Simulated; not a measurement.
Stepwise reaction of `CS[Si](Cl)(Cl)SC` with hydrogen, as a gas-phase model of exchange steps in deposition or etching. ΔE in kJ/mol; ΔG adds harmonic PBE0-D4 terms to CCSD(T)/CBS, at 1 bar.

Gas-phase electronic energies from the program, PBE0-D4/def2-TZVP geometries. CCSD(T)/CBS adds triple-zeta CCSD(T) − MP2 to the extrapolated MP2 energy (def2 sets, frozen cores). This one scheme is used for every species. Functionals use def2-TZVPP. B3LYP here is the variant with VWN-RPA as its local correlation; programs differ in this. Each species was taken in one conformer, which may not be the lowest.

```json
{"step": "1", "reaction": "`CS[Si](Cl)(Cl)SC` + H₂ → `CS[SiH](Cl)Cl` + CH₃SH", "PBE-D4": "56.5", "B3LYP-D4": "50.1", "ωB97M-V": "47.1", "CCSD(T)/CBS": "49.4", "ΔG(400 K)": "38.5"}
```

Task: Give the row of step 2, `CS[SiH](Cl)Cl` + H₂ → `Cl[SiH2]Cl` + CH₃SH. (An estimate is asked.)

Result: Computed: 
| step | reaction | PBE-D4 | B3LYP-D4 | ωB97M-V | CCSD(T)/CBS | ΔG(400 K) |
| --- | --- | --- | --- | --- | --- | --- |
| 2 | `CS[SiH](Cl)Cl` + H₂ → `Cl[SiH2]Cl` + CH₃SH | 56.3 | 48.9 | 47.7 | 49.1 | 41.0 |

Task: By hand: ΔE of the 2 steps together at CCSD(T)/CBS.

Result: (49.4) + (49.1) = 98.5 kJ/mol, or 49.2 kJ/mol a step.

In ΔE the steps differ by no more than 0.3 kJ/mol. All are uphill at CCSD(T)/CBS. ΔG lies between 38.5 and 41.0 kJ/mol a step. PBE-D4 differs from CCSD(T)/CBS by 7.1 to 7.2 kJ/mol a step. Isolated molecules leave out the surface, adducts and barriers. Largest T1 diagnostic: 0.010.

Wall-clock times of runs on species here (2 to 13 atoms): PBE-D4/def2-TZVPP single point (5 runs), 0.1 to 12 s each on 2 to 4 threads, plus one NVIDIA H100 GPU for one of the runs; PBE0-D4/def2-TZVP vibrational analysis (5 runs), 0.15 s to 8.4 min each on 2 to 4 threads, plus one NVIDIA H100 GPU for one of the runs. They ran on AMD EPYC 7R13 or Intel Xeon 6975P-C (where recorded). Some hosts and some GPUs were shared, so the times are rough. The program was a development build.
